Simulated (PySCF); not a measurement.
B2(mu-H)2(Me)4 (C₄H₁₄B₂), SMILES CBC.CBC (of the two monomers; the molecule is their bridged dimer), neutral, multiplicity 1. Atoms are numbered in the order given.

```xyz
20

B      0.0000     0.0000     0.9174
B      0.0000     0.0000    -0.9174
H     -0.9770     0.0000     0.0000
C      0.0000     1.3713     1.7214
H      0.8818     1.4186     2.3838
H      0.0000     2.2771     1.0985
H     -0.8818     1.4186     2.3838
C      0.0000    -1.3713     1.7214
H      0.8818    -1.4186     2.3838
H     -0.8818    -1.4186     2.3838
H      0.0000    -2.2771     1.0985
H      0.9770     0.0000     0.0000
C      0.0000     1.3713    -1.7214
H      0.8818     1.4186    -2.3838
H     -0.8818     1.4186    -2.3838
H      0.0000     2.2771    -1.0985
C      0.0000    -1.3713    -1.7214
H      0.8818    -1.4186    -2.3838
H      0.0000    -2.2771    -1.0985
H     -0.8818    -1.4186    -2.3838
```

Geometry: B3LYP-D3(BJ)/def2-SVP. The isomer is the one that the SMILES or the coordinates give; other isomers of the formula were not compared.

Method: KT2/pcSseg-1 (PySCF).

GIAO shieldings, no solvent; atoms alike by connectivity are averaged. δ = σ(ref) − σ: ¹¹B against BF3 (σ = 89.8 ppm); ¹H against TMS (σ = 31.47 ppm); ¹³C against TMS (σ = 185.1 ppm), references at their B3LYP-D3(BJ)/def2-TZVP geometries, non-relativistic.

Computed chemical shifts:
| nucleus | atoms | count | δ (ppm) |
|---|---|---|---|
| ¹¹B | B1, B2 | 2 | 12.2 |
| ¹H | H3, H12 | 2 | 1.49 |
| ¹H | H5, H6, H7, H9, H10, H11, H14, H15, H16, H18, H19, H20 | 12 | 0.78 |
| ¹³C | C4, C8, C13, C17 | 4 | 4.7 |
